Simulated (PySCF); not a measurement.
Cl₃Si, charge +1, singlet, geometry from GFN2-xTB (a state made from the parent by changing its charge). Base run: CCSD(T)/3-21G in PySCF.

Here is a job for PySCF.
```python
from pyscf import gto, scf, cc

mol = gto.Mole()
mol.atom = '''
    Cl    1.88651495   -0.44902000   -0.02617605
    Si   -0.00000000   -0.00000000   -0.00000000
    Cl   -1.33243554   -1.40915900   -0.01136841
    Cl   -0.55407941    1.85817901    0.03754447
'''
mol.basis = '3-21g'
mol.charge = 1
mol.verbose = 4
mol.build()

mf = scf.RHF(mol)
mf.kernel()

mycc = cc.CCSD(mf)
mycc.kernel()
et = mycc.ccsd_t()
print('E(CCSD(T)) = %.10f' % (mycc.e_tot + et))
```

The base run was repeated with changes; each row names its change, and settings that it needs were set with it.

| change | ΔE vs base (mEh) | MP2 correlation (Eh) | CC correlation without the perturbative part (Eh) | basis functions |
|---|---|---|---|---|
| base | 0.000 | -0.20716 | -0.22320 | 52 |
| cc.conv_tol = 1e-9 | 0.000 | -0.20716 | -0.22320 | 52 |
| method = mp2 | 22.861 | -0.20716 | - | 52 |
| method = ccsd | 6.828 | -0.20716 | -0.22320 | 52 |
| frozen = 19 | ___ | ___ | ___ | 52 |
| cc.diis_space = 10 | 0.000 | -0.20716 | -0.22320 | 52 |
| cc.iterative_damping = 0.8 | 0.000 | -0.20716 | -0.22320 | 52 |
| method = cisd | ___ | - | - | 52 |
| frozen = 21 | ___ | ___ | ___ | 52 |
| density fitting = JK and correlation | 0.242 | -0.20716 | -0.22319 | 52 |

**Question.** Fill in the missing entries.

**Answer.** 
- frozen = 19, ΔE vs base (mEh): 16.999
- frozen = 19, MP2 correlation (Eh): -0.18873
- frozen = 19, CC correlation without the perturbative part (Eh): -0.20684
- method = cisd, ΔE vs base (mEh): 25.160
- frozen = 21, ΔE vs base (mEh): 38.704
- frozen = 21, MP2 correlation (Eh): -0.17035
- frozen = 21, CC correlation without the perturbative part (Eh): -0.18547
